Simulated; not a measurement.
Reactions of C4H4O3, SMILES `C#COC(=O)OC`.

Isolated molecules relaxed with PBE0-D4/def2-TZVP; ΔE leaves out vibrations. CCSD(T)/CBS adds triple-zeta CCSD(T) − MP2 to the extrapolated MP2 energy (def2 sets, frozen cores). This one scheme is used for every species, atoms too. DFT in def2-TZVPP. B3LYP here is the variant with VWN-RPA as its local correlation; programs differ in this. Open shells (•) are unrestricted, without spin–orbit coupling. Spin–orbit coupling would lower the free atoms: a little for C, O. def2 core potentials past Kr. For Te outer-core shells are correlated without core-valence functions, so the limit isn't a true one: a few kJ/mol of doubt a bond, and 10 to 20 or more in all where bonds break to atoms. Each species was taken in one conformer, which may not be the lowest.

```json
{"reaction": "`C#COC(=O)OC` → `CO[C]=O`• + `C#C[O]`•", "B3LYP-D4 (kJ/mol)": "235", "HF/CBS(def2) (kJ/mol)": "177", "CCSD(T)/CBS(def2) (kJ/mol)": "274"}
{"reaction": "`C#COC(=O)OC` + H₂O → `COC(=O)O` + `C#CO`", "B3LYP-D4 (kJ/mol)": "-28", "HF/CBS(def2) (kJ/mol)": "-37", "CCSD(T)/CBS(def2) (kJ/mol)": "-23"}
{"reaction": "`C#COC(=O)OC` + `CC(O)F` → `C#COC(C)F` + `COC(=O)O`", "B3LYP-D4 (kJ/mol)": "-19", "HF/CBS(def2) (kJ/mol)": "-24", "CCSD(T)/CBS(def2) (kJ/mol)": "-19"}
{"reaction": "`C#COC(=O)OC` + H₂ → `C#COC=O` + CH₃OH", "B3LYP-D4 (kJ/mol)": "-4", "HF/CBS(def2) (kJ/mol)": "-13", "CCSD(T)/CBS(def2) (kJ/mol)": "-9"}
{"reaction": "`C#COC(=O)OC` + H₂Te → `C#C[TeH]` + `COC(=O)O`", "B3LYP-D4 (kJ/mol)": "-88", "HF/CBS(def2) (kJ/mol)": "-93", "CCSD(T)/CBS(def2) (kJ/mol)": "-104"}
{"reaction": "`C#COC(=O)OC` → `C#CO[C]=O`• + `C[O]`•", "B3LYP-D4 (kJ/mol)": "432", "HF/CBS(def2) (kJ/mol)": "329", "CCSD(T)/CBS(def2) (kJ/mol)": "465"}
{"reaction": "`C#COC(=O)OC` → 4 C• + 4 H• + 3 O•", "B3LYP-D4 (kJ/mol)": "4868", "HF/CBS(def2) (kJ/mol)": "3293", "CCSD(T)/CBS(def2) (kJ/mol)": "4861"}
{"reaction": "`C#COC(=O)OC` + `FC(F)F` → `COC(=O)C(F)(F)F` + `C#CO`", "B3LYP-D4 (kJ/mol)": "23", "HF/CBS(def2) (kJ/mol)": "34", "CCSD(T)/CBS(def2) (kJ/mol)": "19"}
```

Largest T1 diagnostic: 0.023, for `C#C[O]`•.

Wall times of runs on species here (2 to 11 atoms): PBE0-D4/def2-TZVPP single point (17 runs), 0.05 to 10 s each on 2 to 4 threads, plus one NVIDIA H100 GPU for one of the runs; PBE0-D4/def2-TZVP vibrational analysis (15 runs), 0.15 s to 3.9 min each on 2 to 4 threads, plus one NVIDIA H100 GPU for one of the runs. They ran on various AMD EPYC, Arm Neoverse and Intel Xeon processors (where recorded). Some hosts and some GPUs were shared with other jobs. The program was a development build.
